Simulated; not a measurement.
Consider the ligand exchange at a Zn–F bond: `[F][Zn][Cl]` + `CNC` → `C[N](C)[Zn][Cl]` + H–F.

Calculated with an electronic-structure code (gas phase, PBE0-D4/def2-TZVP geometries, no zero-point term in ΔE). CBS: MP2 limit from def2 TZ/QZ plus the TZ coupled-cluster correction, frozen cores. This one scheme is used for every species. DFT in def2-TZVPP. B3LYP here is the variant with VWN-RPA as its local correlation; programs differ in this. HSE06 is defined as in plane-wave codes. Scalar relativity is left out up to krypton. Each species was taken in one conformer, which may not be the lowest.

```json
{"level": "LDA (SPW92)", "ΔE (eV)": "0.44"}
{"level": "B97M-V", "ΔE (eV)": "0.73"}
{"level": "HSE06-D4", "ΔE (eV)": "0.58"}
{"level": "PBE-QIDH", "ΔE (eV)": "0.59"}
{"level": "PBE0", "ΔE (eV)": "0.64"}
{"level": "B3LYP", "ΔE (eV)": "0.72"}
{"level": "LC-ωPBE", "ΔE (eV)": "0.67"}
{"level": "CCSD/CBS(def2)", "ΔE (eV)": "0.67"}
```

Q: What does CCSD(T)/CBS give? (Best estimate.)

A: Computed: +0.62 eV. The listed levels differ from it by -0.18, 0.11, -0.04, -0.03, 0.02, 0.10, 0.05, 0.05 eV.

Largest T1 diagnostic among the species: 0.016.

In def2-TZVPP, CCSD(T) changes the Hartree–Fock value by −0.36 eV (the triples alone add −0.05 eV) and MP2 by −0.44 eV. Leaving LDA and LC-ωPBE aside and taking each functional with its dispersion term where it has one, the values, not all of them listed here, spread over 0.17 eV, from revPBE-D4 to B97M-V. LDA lies −0.18 eV from PBE without D4.

Wall-clock times of runs on species here (2 to 11 atoms): revPBE-D4/def2-TZVPP single point (4 runs), 0.15 to 1.6 s each; PBE0-D4/def2-TZVPP single point (4 runs), 0.15 to 2.5 s each; PBE0-D4/def2-TZVP relaxation (4 runs), 0.76 to 30 s each; PBE0-D4/def2-TZVP vibrational analysis (4 runs), 1.2 s to 1.9 min each. They ran on 2 to 8 threads of Arm Neoverse V1 or Arm Neoverse V2 (where recorded). Some hosts were shared, and the program was a development build.
